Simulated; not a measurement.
Reactions of C$_{3}$H$_{11}$BSi (`CBC[SiH2]C`).

Calculated with an electronic-structure code (gas phase, PBE0-D4/def2-TZVP geometries, no zero-point term in ΔE). CCSD(T)/CBS adds triple-zeta CCSD(T) − MP2 to the extrapolated MP2 energy (def2 sets, frozen cores). This one scheme is used for every species. Functionals use def2-TZVPP. B3LYP here is the variant with VWN-RPA as its local correlation; programs differ in this. Elements past krypton have def2 core potentials. For As, Br, Sn outer-core shells are correlated without core-valence functions, which leaves a few kJ/mol of doubt a bond. Scalar relativity is left out up to krypton. Each species was taken in one conformer, which may not be the lowest.

```csv
reaction,HF/CBS(def2) (kJ/mol),CCSD/CBS(def2) (kJ/mol),B3LYP-D4 (kJ/mol),PBE-D4 (kJ/mol)
`CBC[SiH2]C` + `BOC` → `BOC[SiH2]C` + `CBC`,28,30,27,29
`CBC[SiH2]C` + `[AsH3]` → `C[SiH2]C[AsH2]` + `BC`,52,55,57,63
`CBC[SiH2]C` + `FCBr` → `C[SiH2]C(F)Br` + `CBC`,28,25,23,24
`CBC[SiH2]C` + `OB(O)O` → `C[SiH2]OB(O)O` + `CBC`,-107,-86,-86,-69
`CBC[SiH2]C` + CH₄ → `CBCC` + `C[SiH3]`,60,71,73,74
`CBC[SiH2]C` + `F[CH2][SnH3]` → `C[SiH2][SnH3]` + `CBCCF`,-26,-21,-19,-23
`CBC[SiH2]C` + `OCO` → `CBOCO` + `C[SiH2]C`,-134,-121,-125,-116
`CBC[SiH2]C` + `N[SiH3]` → `CBN[SiH3]` + `C[SiH2]C`,-118,-113,-117,-112
`CBC[SiH2]C` + `B[SiH2]BO` → `B[SiH2]B[SiH2]C` + `CBCO`,265,267,264,256
```

(1) Give the CCSD(T)/CBS values in the same order. (Best estimate.)

Largest T1 diagnostic: 0.016, for `B[SiH2]BO`.

Answers

(1) The program gave: 31, 55, 25, -82, 73, -19, -120, -113, 268 kJ/mol.

Wall-clock times of runs on species here (4 to 16 atoms): PBE-D4/def2-TZVPP single point (25 runs), 0.3 to 4.3 s each on 2 to 4 threads, plus one NVIDIA H100 GPU for one of the runs; PBE0-D4/def2-TZVP vibrational analysis (17 runs), 1.7 s to 3.7 min each on 2 to 4 threads. They ran on various AMD EPYC, Arm Neoverse and Intel Xeon processors (where recorded). Some hosts and some GPUs were shared with other jobs. The program was a development build.
